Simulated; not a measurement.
Results of a calculation; reference values are marked as such.
Es, 99 electrons, occupied as [Xe] 4f14 5d10 5f11 6s1 6p6 7s2 6d1 (not the ground configuration). Level of theory: scalar-relativistic Kohn-Sham, r2SCAN, spin-polarised, spherical densities, finite nucleus; open shells are filled with parallel spins first (spin-orbit coupling, left out, can overturn this in heavy ions); meta-GGA in the generalised Kohn-Sham scheme; Fermi nuclear charge, rms radius 5.85 fm (estimated from 0.836 A^(1/3) + 0.57 fm) (a radial shooting solver on a logarithmic mesh with Libxc functionals).

Local quantities along the radius. ELF = 1/(1 + alpha^2) is the electron localisation function; alpha = (tau - tau_W)/tau_unif compares the Pauli kinetic energy density with that of the uniform gas (summed over spins). tau is taken from the large components.

```
   r/bohr * ELF (the largest magnitude, 1, reaches the edge; | marks zero)
0.0006014 |                                                      *
0.0007114 |                                                      *
0.0008416 |                                                      *
0.0009876 |                                                      *
 0.001168 |                                                      *
 0.001382 |                                                      *
 0.001635 |                                                      *
 0.001934 |                                                      *
 0.002288 |                                                      *
 0.002706 |                                                      *
 0.003176 |                                                      *
 0.003757 |                                                      *
 0.004444 |                                                      *
 0.005257 |                                                     *
 0.006219 |                                                    *
 0.007356 |                                                  *
 0.008702 |                                              *
  0.01021 |                                       *
  0.01208 |                             *
  0.01429 |                     *
   0.0169 |                 *
     0.02 |                    *
  0.02365 |                          *
  0.02798 |                                  *
  0.03284 |                                       *
  0.03884 |                                        *
  0.04595 |                                   *
  0.05436 |                          *
   0.0643 |                   *
  0.07606 |                     *
  0.08998 |                              *
   0.1056 |                                     *
   0.1249 |                                    *
   0.1478 |                          *
   0.1748 |                 *
   0.2068 |                     *
   0.2446 |                                  *
   0.2893 |                                      *
   0.3395 |                                  *
   0.4016 |                    *
   0.4751 |               *
    0.562 |                           *
   0.6648 |                                   *
   0.7865 |                                *
   0.9303 |                         *
    1.092 |                      *
    1.291 |                       *
    1.528 |                         *
    1.807 |                      *
    2.138 |               *
    2.529 |          *
    2.992 |          *
    3.511 |                 *
    4.153 |                          *
    4.912 |                            *
    5.811 |                    *
    6.874 |       *
    8.132 |*
    9.619 *
    11.29 *
    13.35 *
```

On this mesh the ELF has minima near r = 0.017, 0.064, 0.17, 0.48, 1.1, 2.5 bohr, which separate the shells, and maxima near 0.039 (0.74), 0.11 (0.69), 0.29 (0.72), 0.66 (0.65), 1.5 (0.47), 4.9 (0.52).

The run behind this needed 0.38 s of wall time on one thread (processor not recorded).
